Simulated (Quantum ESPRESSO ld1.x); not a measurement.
The lawrencium ion Lr2+, configuration [Rn] 5f14 7s1. Calculated with ld1.x of Quantum ESPRESSO 7.5: Dirac Kohn-Sham, revPBE, spin-unpolarised, spherical densities, point nucleus.

Radial electron density D(r) = 4 pi r^2 rho(r):

r (bohr),D(r) (e/bohr)
0.0004873,19.47
0.0006657,28.28
0.0009094,40.54
0.001252,57.51
0.001711,78.80
0.002337,104.3
0.003193,131.7
0.004362,156.2
0.006008,171.2
0.008207,170.4
0.01121,157.1
0.01532,147.8
0.02093,162.3
0.02882,195.2
0.03937,202.1
0.05379,174.0
0.07348,176.4
0.1012,204.5
0.1382,162.4
0.1889,137.7
0.258,152.8
0.3525,91.63
0.4854,57.04
0.6632,52.87
0.906,33.01
1.238,17.66
1.691,7.306
2.329,2.026
3.181,0.5693
4.346,0.1370
5.937,0.01389
8.111,0.0003253

D(r) has 5 maxima, at r = 0.00688, 0.0355, 0.100, 0.242, 0.547 bohr, and minima at 0.0153, 0.0621, 0.176, 0.501 bohr, inside which lie 2.16, 10.69, 30.37, 64.11 electrons.

Cost: the run behind this needed 2.1 s of wall time on one thread (processor not recorded).
